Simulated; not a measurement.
All-electron atom: Sr4+ in [Ar] 3d10 4s2 4p4. Method: scalar-relativistic Kohn-Sham, BLYP, spin-polarised, spherical densities, finite nucleus; open shells are filled with parallel spins first (spin-orbit coupling, left out, can overturn this in heavy ions); Fermi nuclear charge, rms radius 4.224 fm; computed with a radial shooting solver on a logarithmic mesh with Libxc functionals.

Unscreened Slater integrals over Kohn-Sham orbitals (eV). They are taken over the spin-up orbitals. Empty in this configuration: 4d.

\begin{tabular}{lr}
integral & value \\ \hline
F0(4p,4p) & 16.996 \\
F2(4p,4p) & 9.0310 \\
F0(4p,4s) & 17.843 \\
G1(4p,4s) & 12.133 \\
F0(4p,3d) & 21.899 \\
F2(4p,3d) & 5.0482 \\
G1(4p,3d) & 1.6851 \\
G3(4p,3d) & 1.6001 \\
F0(4p,4d) & 14.609 \\
F2(4p,4d) & 7.2666 \\
G1(4p,4d) & 8.9582 \\
G3(4p,4d) & 5.5140 \\
F0(4s,4s) & 18.861 \\
F0(4s,3d) & 23.922 \\
G2(4s,3d) & 2.0765 \\
F0(4s,4d) & 15.104 \\
G2(4s,4d) & 6.3395 \\
F0(3d,3d) & 50.026 \\
F2(3d,3d) & 24.295 \\
F4(3d,3d) & 15.358 \\
F0(3d,4d) & 17.440 \\
F2(3d,4d) & 3.1441 \\
F4(3d,4d) & 1.3604 \\
G0(3d,4d) & 1.0988 \\
G2(3d,4d) & 1.1926 \\
G4(3d,4d) & 0.88568 \\
F0(4d,4d) & 13.069 \\
F2(4d,4d) & 6.7690 \\
F4(4d,4d) & 4.4900 \\
\end{tabular}

Derived for the open shells (J is the average intra-shell exchange parameter used in DFT+U). 4p: J = F2/5 = 1.806 eV.

The calculation behind this needed 0.22 s (wall time) on one thread (processor not recorded).
